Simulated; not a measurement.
The same ligand exchange along the group B, Al, Ga.

Gas-phase electronic energies from the program, PBE0-D4/def2-TZVP geometries. CCSD(T)/CBS is the MP2 limit (def2-TZVPP, def2-QZVPP) plus CCSD(T) − MP2 in def2-TZVPP, frozen cores. This one scheme is used for every species. For Ga, Se outer-core shells are correlated without core-valence functions, which leaves a few kJ/mol of doubt a bond. Scalar relativity is left out up to krypton. Each species was taken in one conformer, which may not be the lowest.

Question: Order these by ΔE at CCSD(T)/CBS, lowest first. (Estimate.)
A. `C[Se][AlH][F]` + `[SiH3][SeH]` → `C[Se][Se][SiH3]` + `[F][AlH2]`
B. `C[Se][GaH][F]` + `[SiH3][SeH]` → `C[Se][Se][SiH3]` + `[F][GaH2]`
C. `C[Se]BF` + `[SiH3][SeH]` → `C[Se][Se][SiH3]` + `BF`

Answer: C (+58.2 kJ/mol), B (+92.3 kJ/mol), A (+100.5 kJ/mol).

Largest T1 diagnostic: 0.014, for `[F][GaH2]`.

Wall times of runs on species here: PBE0-D4/def2-TZVP vibrational analysis (8 runs), 2.1 s to 3 min each. They ran on 2 to 4 threads of Arm Neoverse V2 (where recorded). Some shared hosts; development build.
